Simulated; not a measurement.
Polarisability of the dubnium ion Db6+, [Rn] 5f13, at imaginary frequency. All-electron calculation, non-relativistic Kohn-Sham, LDA (Slater exchange, Perdew-Wang correlation), spin-polarised, spherical densities, point nucleus; open shells are filled with parallel spins first (spin-orbit coupling, left out, can overturn this in heavy ions); relativity is left out, which matters for an element this heavy. Program: a radial shooting solver on a logarithmic mesh with Libxc functionals. Response by self-consistent Sternheimer equations with the Hartree and adiabatic LDA kernel.

w (hartree)  alpha1(iw) (bohr^3)
0.00266                    3.413
0.0143                     3.413
0.0360                     3.412
0.0697                     3.408
0.118                      3.398
0.186                      3.377
0.280                      3.331
0.413                      3.241
0.605                      3.070
0.892                      2.762
1.35                       2.272
2.12                       1.626
3.59                      0.9642
6.94                      0.4277
17.5                      0.1066

Static values: alpha1 = 3.413 bohr^3 (0.5058 angstrom^3; uncoupled 6.446). C6 = 18.36, triple-dipole C9 = 43.94 atomic units. One-pole (London) frequency 4 C6 / (3 alpha1^2) = 2.101 hartree, against 3.676 for minus the highest occupied eigenvalue. The dipole shielding factor is 0.943, as the force sum rule N/Z = 0.943 demands.

The run behind this took 2.2 s of wall time on one thread (processor not recorded).
